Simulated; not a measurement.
The thorium ion Th+, 89 electrons, occupied as [Rn] 7s2 7p1 (not the ground configuration).

All-electron calculation, scalar-relativistic Kohn-Sham, PBEsol, spin-unpolarised, spherical densities, point nucleus. Program: a radial shooting solver on a logarithmic mesh with Libxc functionals.

Energy parts (eV):
total: -719487.32
kinetic: 839605.66
electron-nucleus: -1814687.66
Hartree: 267745.88
exchange-correlation: -12151.21

Orbitals (lengths in bohr, moments of r in powers of bohr; r(90%) holds 90 % of the orbital's charge):
orbital  occ.  eigenvalue (eV)      <r^2>  r(90%)   <1/r>       <r^4>
1s          2        -110038.5  0.0002780  0.0260   118.3   2.194e-07
2s          2        -20413.65   0.004168  0.0924   27.84  0.00003040
2p          6        -17078.01   0.003690  0.0897   23.48  0.00002716
3s          2        -5124.031    0.02671   0.224   10.28    0.001075
3p          6        -4193.251    0.02844   0.234   9.043    0.001265
3d         10        -3360.430    0.02364   0.220   8.412   0.0009746
4s          2        -1295.798     0.1241   0.474   4.474     0.02205
4p          6        -991.6164     0.1443   0.515   3.952     0.03042
4d         10        -676.9361     0.1582   0.549   3.570     0.03865
4f         14        -339.9403     0.1610   0.576   3.221     0.04685
5s          2        -293.6894     0.5428   0.984   1.997      0.4137
5p          6        -200.9304     0.6910    1.12   1.726      0.6833
5d         10        -101.2941     0.9791    1.35   1.421       1.453
6s          2         -56.1730      2.589    2.16  0.8626       9.514
6p          6         -33.1683      3.809    2.64  0.7005       21.22
7s          2         -11.4742      14.44    5.11  0.3500       297.1
7p          1          -6.9238      23.45    6.53  0.2721       790.3

The highest occupied level is 7p at -6.924 eV. Summed over all electrons, <r^2> = 100.8 bohr^2, which gives a Langevin (diamagnetic) susceptibility term of -79.9 x 10^-6 cm^3/mol.

Cost: the calculation behind this needed 0.21 s on one thread (processor not recorded).
